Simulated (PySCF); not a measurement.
## Unknown compound

The spectra below were simulated for a compound C₆H₉FO.

1H NMR (400 MHz, computed): δ 6.42 (m, 1H), 5.63 (m, 1H), 5.56 (m, 1H), 1.43 (s, 6H).

13C{1H} NMR (computed): δ 174.4, 149.1, 122.9, 47.2, 24.8.

[PySCF: σ from GIAO-PBE0/pcSseg-1; geometry: GFN2-xTB; gas phase; averaged over atoms made equivalent by symmetry, fast rotation or ring inversion; single conformer; relativity neglected]

References, each an isolated molecule treated in the same way: TMS for 1H and 13C.

Task: Which candidate is it?
A. C[C@@H]1C=C(F)[C@@H](C)O1
B. O[C@@H]1[C@H]2CCC[C@@]12F
C. C=CC(C)(C)C(=O)F
D. CCCC(=C=O)CF

Result: C. 

1. Rings plus π bonds: 2 (no ring in the answer).
2. 5 carbon signals for 6 carbons: some carbons are equivalent by symmetry or fast rotation.
3. Carbon types of the structure: 2 × C, 1 × CH, 1 × CH2, 2 × CH3, which accounts for all hydrogens.
4. δC 174.4: carbonyl carbon.
5. δC 149.1: alkene CH; an sp2 carbon of a C=C bond.
6. δC 122.9: terminal =CH2 carbon; the olefinic region.
7. δC 24.8: methyl carbon; saturated and bonded to C and H only.
8. δH 5.63, 5.56: hydrogen on a terminal =CH2 carbon; a vinylic proton, deshielded by the sp2 carbon and the C=C anisotropy.

The others: O[C@@H]1[C@H]2CCC[C@@]12F would give 6 carbon signals, not 5; CCCC(=C=O)CF would give 6 carbon signals, not 5; C[C@@H]1C=C(F)[C@@H](C)O1 would give 6 carbon signals, not 5.

Splittings by 19F in the carbon and heteronuclear signals aren't shown, as no couplings were computed. Shifts are as computed. Against solution values, carbons near 30 ppm lie about +3 ppm off and those near 130 ppm about +5 ppm. Of 1211 compounds with measured shifts, 218 miss one by over three times the rms of a fit or turn the order of signals round; such compounds aren't used in these exercises. No couplings were computed; multiplicities are counted from neighbouring protons, with m where these are inequivalent, close in shift, in a saturated or five-membered ring or joined by F or P, and br s for small geminal =CH2 splittings.

Timing: 4 timed runs behind this (PBE0/pcSseg-1 NMR shielding; inputs of 17 atoms) needed 25 to 84 s of wall time each, on one thread of Arm Neoverse V1 (where recorded). Some hosts were shared with other jobs, which can slow a run.
